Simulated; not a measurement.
Basis sets compared for (Me2In-mu-NHMe)2 (C6H20In2N2). Total charge 0; singlet. Geometry PBE-D4/def2-SVP. The program on 2 threads of AMD EPYC 7R13 on a shared host and a share (18 GiB) of an NVIDIA H100 80GB HBM3; times are rough, and most runs start from earlier orbitals.

```xyz
30

In    1.480   -0.715   -0.431
C     2.574   -1.919    1.028
C     1.804   -0.119   -2.506
N     0.802    1.142    0.685
C     0.998    2.437    0.021
In   -1.337    0.430    0.957
C    -1.482   -0.291    3.015
C    -2.571    1.679   -0.341
N    -0.690   -1.365   -0.275
C    -1.409   -1.619   -1.530
H     2.008   -1.946    1.982
H     3.576   -1.489    1.226
H     2.707   -2.958    0.668
H     2.754    0.441   -2.614
H     1.845   -1.005   -3.170
H     0.972    0.532   -2.841
H     1.265    1.163    1.604
H     0.500    2.433   -0.970
H     0.565    3.290    0.594
H     2.072    2.674   -0.161
H    -0.594   -0.912    3.251
H    -2.391   -0.908    3.156
H    -1.521    0.553    3.732
H    -2.631    2.713    0.052
H    -2.127    1.715   -1.356
H    -3.600    1.277   -0.422
H    -0.743   -2.206    0.317
H    -2.490   -1.842   -1.375
H    -0.979   -2.464   -2.115
H    -1.359   -0.722   -2.182
```

In the def2 sets In takes a core potential; there is no spin–orbit coupling. Single mean-field runs in def2-TZVP are fitted with def2-universal-jkfit.

Binding counts from free atoms (In doublet, C triplet, N quartet, H doublet) in the same basis, without a counterpoise term.

```tsv
level	functions	energy (Eh)	HOMO (eV)	LUMO (eV)	binding per atom (eV)	wall time
PBE-D4/def2-SVP	264	-729.7583	-5.18	-0.41	3.74	18 s
PBE0-D4/def2-SVP	264	-729.8210	-6.42	0.42	3.70	19 s
```

Problem. Estimate the rows for PBE-D4/def2-TZVP (with forces), PBE0-D4/def2-TZVP.

Solution. 
```
                         level  functions  energy (Eh)  HOMO (eV)  LUMO (eV)  binding per atom (eV)  wall time
PBE-D4/def2-TZVP (with forces)        468    -730.1705      -5.29      -0.86                   3.72       18 s
             PBE0-D4/def2-TZVP        468    -730.2191      -6.49      -0.09                   3.67       17 s
```
